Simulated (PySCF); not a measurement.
HIn, charge +2, singlet, geometry from GFN2-xTB of the parent state (such geometries of metal compounds can be far from the true shape) (a state made from the parent by changing its charge) (core potentials on In); HF/def2-SVP (PySCF).

Input for PySCF:
```python
from pyscf import gto, scf

mol = gto.Mole()
mol.atom = '''
    In   -0.00000000   -0.00000000   -0.03940380
    H     0.00000000    0.00000000    1.93078643
'''
mol.basis = 'def2-svp'
mol.ecp = {'In': 'def2-svp'}
mol.charge = 2
mol.verbose = 4
mol.build()

mf = scf.RHF(mol)
mf.kernel()
```

### Question
Write the output that PySCF gives for this input, abridged.

### Answer

```
PySCF version 2.14.0

[INPUT] verbose = 4
[INPUT] num. atoms = 2
[INPUT] num. electrons = 20
[INPUT] charge = 2
[INPUT] spin (= nelec alpha-beta = 2S) = 0
[INPUT] symmetry False subgroup None
[INPUT] Mole.unit = angstrom
[INPUT] Symbol           X                Y                Z      unit          X                Y                Z       unit  Magmom
[INPUT]  1 In     0.000000000000   0.000000000000  -0.039403800000 AA    0.000000000000   0.000000000000  -0.074462390267 Bohr   0.0
[INPUT]  2 H      0.000000000000   0.000000000000   1.930786430000 AA    0.000000000000   0.000000000000   3.648657557727 Bohr   0.0

nuclear repulsion = 5.640430685376
number of shells = 13
number of NR pGTOs = 68
number of NR cGTOs = 31
basis = def2-svp
ecp = {'In': 'def2-svp'}

******** <class 'pyscf.scf.hf.RHF'> ********
method = RHF
initial guess = minao
damping factor = 0
level_shift factor = 0
DIIS = <class 'pyscf.scf.diis.CDIIS'>
diis_start_cycle = 1
diis_space = 8
diis_damp = 0
SCF conv_tol = 1e-09
SCF conv_tol_grad = None
SCF max_cycles = 50
direct_scf = True
direct_scf_tol = 1e-13
Set gradient conv threshold to 3.16228e-05
Initial guess from minao.
init E= -168.120197036551
  HOMO = -1.03052962013018  LUMO = -0.623108568202029  gap/eV = 11.08649
cycle= 1 E= -188.68479601019  delta_E= -20.6  |g|=    1  |ddm|= 11.6
  HOMO = -0.942050585222841  LUMO = -0.592287426310133  gap/eV = 9.51754
cycle= 2 E= -188.914879550866  delta_E= -0.23  |g|= 0.291  |ddm|= 1.96
  HOMO = -0.963108192909949  LUMO = -0.574286298402122  gap/eV = 10.58038
cycle= 3 E= -188.925786564926  delta_E= -0.0109  |g|= 0.0227  |ddm|= 0.25
  HOMO = -0.964829237894716  LUMO = -0.568225713317909  gap/eV = 10.79213
cycle= 4 E= -188.926089111487  delta_E= -0.000303  |g|= 0.00706  |ddm|= 0.047
  HOMO = -0.964365362956195  LUMO = -0.568294271752402  gap/eV = 10.77764
cycle= 5 E= -188.926125553077  delta_E= -3.64e-05  |g|= 0.000754  |ddm|= 0.0184
  HOMO = -0.964207307445111  LUMO = -0.568135565817438  gap/eV = 10.77766
cycle= 6 E= -188.926125995373  delta_E= -4.42e-07  |g|= 0.000103  |ddm|= 0.00215
  HOMO = -0.964213746672707  LUMO = -0.568135411819089  gap/eV = 10.77784
cycle= 7 E= -188.926126001719  delta_E= -6.35e-09  |g|= 1.5e-05  |ddm|= 0.000276
  HOMO = -0.964212965891269  LUMO = -0.56813642679909  gap/eV = 10.77779
cycle= 8 E= -188.926126001844  delta_E= -1.25e-10  |g|= 2.11e-06  |ddm|= 3.41e-05
  HOMO = -0.964212898577498  LUMO = -0.568136369996528  gap/eV = 10.77779
Extra cycle  E= -188.926126001846  delta_E= -2.16e-12  |g|= 6.8e-07  |ddm|= 3.16e-06
converged SCF energy = -188.926126001846
```
